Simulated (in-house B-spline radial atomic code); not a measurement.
Inner levels of protactinium as electrons are removed. A shift is the extra binding of the orbital against the neutral atom ([Rn] 5f2 6d1 7s2). Computed with a B-spline radial code for spherical atoms: non-relativistic Hartree-Fock, average of the configuration, point nuclei.

This level leaves out relativity, spin-orbit splitting included, which matters for heavy ions.

```tsv
ion	configuration	shift of 4s (eV)	shift of 3s (eV)	shift of 2p (eV)	radius of 4s (bohr)	radius of 3s (bohr)	radius of 2p (bohr)	Σ<r²> (bohr²)	change of density at nucleus (bohr⁻³)
Pa35+	[Kr] 4d10 4f10	1066.5	1150.69	1180.89	0.35884	0.17256	0.058702	4.3077	-569.72
Pa36+	[Kr] 4d10 4f9	1129.56	1227.44	1258.47	0.35722	0.17247	0.058704	4.1304	-520.04
Pa37+	[Kr] 4d10 4f8	1193.39	1305.48	1337.52	0.35559	0.17237	0.058706	3.9594	-468.65
Pa38+	[Kr] 4d10 4f7	1257.99	1384.82	1418.04	0.35396	0.17226	0.058709	3.7946	-415.54
Pa39+	[Kr] 4d10 4f6	?	?	?	?	?	?	?	?
Pa40+	[Kr] 4d10 4f5	1389.45	1547.3	1583.46	0.35069	0.17204	0.058713	3.4817	-304.17
Pa41+	[Kr] 4d10 4f4	1456.29	1630.42	1668.35	0.34906	0.17192	0.058716	3.3332	-245.93
Pa42+	[Kr] 4d10 4f3	?	?	?	?	?	?	?	?
Pa43+	[Kr] 4d10 4f2	1592.15	1800.35	1842.47	0.34579	0.17166	0.058721	3.0506	-124.29
Pa44+	[Kr] 4d10 4f1	1661.17	1887.15	1931.69	0.34416	0.17152	0.058723	2.9161	-60.924
Pa45+	[Kr] 4d10	1730.9	1975.14	2022.35	0.34254	0.17138	0.058725	2.7859	4.15
Pa46+	[Kr] 4d9	?	?	?	?	?	?	?	?
Pa47+	[Kr] 4d8	1863.83	2142.48	2210.04	0.33984	0.17105	0.058707	2.4987	164.62
```

(1) Fill in the row of Pa39+.

(2) Fill in the row of Pa42+.

(3) Fill in the row of Pa46+.

Results:

(1) shift of 4s (eV): 1323.35; shift of 3s (eV): 1465.43; shift of 2p (eV): 1500.02; radius of 4s (bohr): 0.35233; radius of 3s (bohr): 0.17215; radius of 2p (bohr): 0.058711; Σ<r²> (bohr²): 3.6354; change of density at nucleus (bohr⁻³): -360.71.

(2) shift of 4s (eV): 1523.86; shift of 3s (eV): 1714.77; shift of 2p (eV): 1754.69; radius of 4s (bohr): 0.34742; radius of 3s (bohr): 0.17179; radius of 2p (bohr): 0.058718; Σ<r²> (bohr²): 3.1896; change of density at nucleus (bohr⁻³): -185.97.

(3) shift of 4s (eV): 1797.11; shift of 3s (eV): 2058.41; shift of 2p (eV): 2115.65; radius of 4s (bohr): 0.34118; radius of 3s (bohr): 0.17122; radius of 2p (bohr): 0.058716; Σ<r²> (bohr²): 2.6408; change of density at nucleus (bohr⁻³): 83.66.

Run times: 14 timed runs behind this needed 0.05 to 0.16 s of wall time each (median 0.07 s), on one thread (processor not recorded).
